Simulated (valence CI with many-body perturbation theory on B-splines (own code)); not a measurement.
**E1 transitions of Mc¹¹⁰⁺**

Computed by valence CI with perturbative core correlation (CI+MBPT): three valence electrons over a frozen Dirac-Fock core [He], radial functions for each j: 11 s, 11 p, 10 d, 8 f, 5 g, 2 h, with the one-electron correlation potential Σ1 (screened to all orders), the two-electron term Σ2, the three-electron term Σ3, Breit, model QED; selected single and double excitations, second order for the rest, scaled by the run's own slope (own B-spline code, finite nucleus).

No measured spectrum was set against this ion. As an estimate, large intervals hold to a few tenths of a per cent, small ones and those within an open d or f shell to about a per cent. The start configuration was taken from a lighter ion of the sequence.

Lines 1 to 50 of 600 in falling wavelength, among levels below 428640 × 10³ cm⁻¹, chosen from the strongest by gf and those to the six lowest levels. Wavelengths and rates use the calculated energies. Electric multipoles are in the length gauge with retardation, E1 and E2 with the static RPA response of the core. Weak lines are less certain than strong ones. Lines between different terms over intervals too small for the method are left out, as are lines whose strength nearly cancels. The highest levels of a list are the least certain.

Levels are named by their leading jj configuration (3d3/2^4 stands for four electrons in 3d with j = 3/2), which in mixed levels can hold well under half, so a name can repeat and another be missing. Letters in brackets count levels of one name in rising energy.

```csv
λ vac (nm),Upper,Lower,A (s⁻¹),S (a.u.)
46.79,(2s^2 6g9/2) J=9/2,(2s^2 6f7/2) J=7/2,1.13e+09,5.74e-01
27.13,(2s^2 6g7/2) J=7/2,(2s^2 6f5/2) J=5/2,5.60e+09,4.41e-01
26.50,(2s 2p1/2 5g9/2) J=11/2,(2s 2p1/2 5f7/2) J=9/2,1.95e+09,2.15e-01
24.81,(2s^2 6f7/2) J=7/2,(2s^2 6d5/2) J=5/2,9.81e+09,5.91e-01
15.78,(2p1/2^2 5g7/2) J=7/2,(2p1/2^2 5f5/2) J=5/2,7.87e+09,1.22e-01
15.78,(2s 2p1/2 5g7/2) J=7/2 [b],(2s 2p1/2 5f5/2) J=5/2 [b],8.15e+09,1.26e-01
15.69,(2s 2p1/2 5g7/2) J=7/2 [a],(2s 2p1/2 5f5/2) J=5/2 [a],9.02e+09,1.38e-01
15.61,(2s^2 5g7/2) J=7/2,(2s^2 5f5/2) J=5/2,9.17e+09,1.38e-01
15.50,(2s 2p1/2 5g7/2) J=9/2,(2s 2p1/2 5f5/2) J=7/2,9.36e+09,1.72e-01
15.08,(2p1/2^2 5f7/2) J=7/2,(2p1/2^2 5d5/2) J=5/2,1.79e+10,2.43e-01
14.89,(2s 2p1/2 5f7/2) J=5/2,(2s 2p1/2 5d5/2) J=3/2,1.66e+10,1.62e-01
14.87,(2s 2p1/2 5f7/2) J=7/2 [b],(2s 2p1/2 5d5/2) J=5/2 [b],1.72e+10,2.23e-01
14.81,(2s 2p1/2 5f7/2) J=7/2 [a],(2s 2p1/2 5d5/2) J=5/2 [a],1.89e+10,2.43e-01
14.75,(2s 2p1/2 5f7/2) J=9/2,(2s 2p1/2 5d5/2) J=7/2,1.92e+10,3.04e-01
14.51,(2s^2 5f7/2) J=7/2,(2s^2 5d5/2) J=5/2,2.01e+10,2.43e-01
12.00,(2s 2p1/2 6f5/2) J=5/2,(2s 2p1/2 6d3/2) J=3/2 [a],7.99e+10,4.09e-01
11.96,(2s^2 6f5/2) J=5/2,(2s^2 6d3/2) J=3/2,8.10e+10,4.10e-01
11.54,(2s 2p1/2 6d5/2) J=7/2,(2s 2p1/2 6p3/2) J=5/2,1.05e+11,6.36e-01
11.51,(2s 2p1/2 6d5/2) J=5/2 [a],(2s 2p1/2 6p3/2) J=3/2 [a],1.06e+11,4.77e-01
11.50,(2s 2p1/2 6d5/2) J=5/2 [b],(2s 2p1/2 6p3/2) J=3/2 [b],8.94e+10,4.03e-01
11.43,(2s^2 6d5/2) J=5/2,(2s^2 6p3/2) J=3/2,1.08e+11,4.76e-01
7.833,(2p1/2^2 4f7/2) J=7/2,(2p1/2^2 4d5/2) J=5/2,3.58e+10,6.80e-02
7.759,(2s 2p1/2 4f7/2) J=7/2 [b],(2s 2p1/2 4d5/2) J=5/2 [b],3.35e+10,6.18e-02
7.644,(2s 2p1/2 4f7/2) J=7/2 [a],(2s 2p1/2 4d5/2) J=5/2 [a],3.81e+10,6.72e-02
7.554,(2s 2p1/2 4f7/2) J=9/2,(2s 2p1/2 4d5/2) J=7/2,3.99e+10,8.50e-02
7.524,(2s^2 4f7/2) J=7/2,(2s^2 4d5/2) J=5/2,4.02e+10,6.76e-02
7.011,(2s 2p1/2 5f5/2) J=3/2,(2s 2p1/2 5d3/2) J=1/2,1.23e+11,8.40e-02
6.994,(2s 2p1/2 5f5/2) J=5/2 [b],(2s 2p1/2 5d3/2) J=3/2 [b],1.37e+11,1.39e-01
6.972,(2p1/2^2 5f5/2) J=5/2,(2p1/2^2 5d3/2) J=3/2,1.49e+11,1.49e-01
6.935,(2s 2p1/2 5f5/2) J=5/2 [a],(2s 2p1/2 5d3/2) J=3/2 [a],1.68e+11,1.66e-01
6.933,(2s^2 5f5/2) J=5/2,(2s^2 5d3/2) J=3/2,1.70e+11,1.68e-01
6.928,(2s 2p1/2 5f5/2) J=7/2,(2s 2p1/2 5d3/2) J=5/2,1.71e+11,2.24e-01
6.714,(2p1/2^2 5d5/2) J=5/2,(2p1/2^2 5p3/2) J=3/2,2.42e+11,2.17e-01
6.673,(2s 2p1/2 5d5/2) J=7/2,(2s 2p1/2 5p3/2) J=5/2,2.46e+11,2.89e-01
6.644,(2s 2p1/2 5d5/2) J=5/2 [a],(2s 2p1/2 5p3/2) J=3/2 [a],2.49e+11,2.16e-01
6.636,(2s 2p1/2 5d5/2) J=5/2 [b],(2s 2p1/2 5p3/2) J=3/2 [b],2.11e+11,1.82e-01
6.629,(2s 2p1/2 5d5/2) J=3/2,(2s 2p1/2 5p3/2) J=1/2,1.88e+11,1.08e-01
6.588,(2s^2 5d5/2) J=5/2,(2s^2 5p3/2) J=3/2,2.53e+11,2.15e-01
3.627,(2p1/2^2 4f5/2) J=5/2,(2p1/2^2 4d3/2) J=3/2,3.35e+11,4.73e-02
3.624,(2s 2p1/2 4f5/2) J=5/2 [b],(2s 2p1/2 4d3/2) J=3/2 [b],2.73e+11,3.84e-02
3.588,(2s 2p1/2 4f5/2) J=5/2 [a],(2s 2p1/2 4d3/2) J=3/2 [a],3.36e+11,4.59e-02
3.569,(2s 2p1/2 4f5/2) J=7/2,(2s 2p1/2 4d3/2) J=5/2,3.46e+11,6.20e-02
3.565,(2s^2 4f5/2) J=5/2,(2s^2 4d3/2) J=3/2,3.52e+11,4.72e-02
3.422,(2p1/2^2 4d5/2) J=5/2,(2p1/2^2 4p3/2) J=3/2,6.71e+11,7.96e-02
3.411,(2s 2p1/2 4d5/2) J=7/2,(2s 2p1/2 4p3/2) J=5/2,6.57e+11,1.03e-01
3.388,(2s 2p1/2 4d5/2) J=5/2 [a],(2s 2p1/2 4p3/2) J=3/2 [a],6.78e+11,7.81e-02
3.371,(2s 2p1/2 4d5/2) J=5/2 [b],(2s 2p1/2 4p3/2) J=3/2 [b],5.83e+11,6.61e-02
3.354,(2s 2p1/2 4d5/2) J=3/2,(2s 2p1/2 4p3/2) J=1/2,5.14e+11,3.83e-02
3.351,(2s^2 4d5/2) J=5/2,(2s^2 4p3/2) J=3/2,7.08e+11,7.89e-02
2.681,(2s 2p1/2 6d3/2) J=1/2,(2s 2p1/2 6p1/2) J=1/2 [b],3.71e+12,7.07e-02
```

The calculation behind this took 1.8 min of wall time on one thread of AMD EPYC 7R43 (Zen 3). The host was shared with other jobs.
